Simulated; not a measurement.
Rn II, 85 electrons, occupied as [Hg] 6p5. Calculated with a radial shooting solver on a logarithmic mesh with Libxc functionals: scalar-relativistic Kohn-Sham, r2SCAN, spin-polarised, spherical densities, finite nucleus; open shells are filled with parallel spins first (spin-orbit coupling, left out, can overturn this in heavy ions); meta-GGA in the generalised Kohn-Sham scheme; Fermi nuclear charge, rms radius 5.6915 fm.

Normalised radial functions P(r) = r R(r), r in bohr:

```
   r/bohr * 5p down (the largest magnitude, 1.17, reaches the edge; | marks zero)
  0.00124                             *
 0.001941                             *
 0.003062                             |*
 0.004793                             |*
 0.007502                             | *
  0.01184                             |   *
  0.01853                             |     *
  0.02923                             |       *
  0.04575                             |     *
  0.07161                           * |
    0.113                  *          |
   0.1768                          *  |
    0.279                             |               *
   0.4367                             | *
   0.6835  *                          |
    1.078       *                     |
    1.688                        *    |
    2.642                             *
    4.168                             *
    6.524                             *
```

5p down: eigenvalue -140.10 eV, 3 radial nodes at r = 0.0652, 0.187, 0.450 bohr, <r> = 0.872 bohr, 90 % of the charge inside 1.25 bohr.

Run time: the run behind this took 0.26 s of wall time on one thread (processor not recorded).
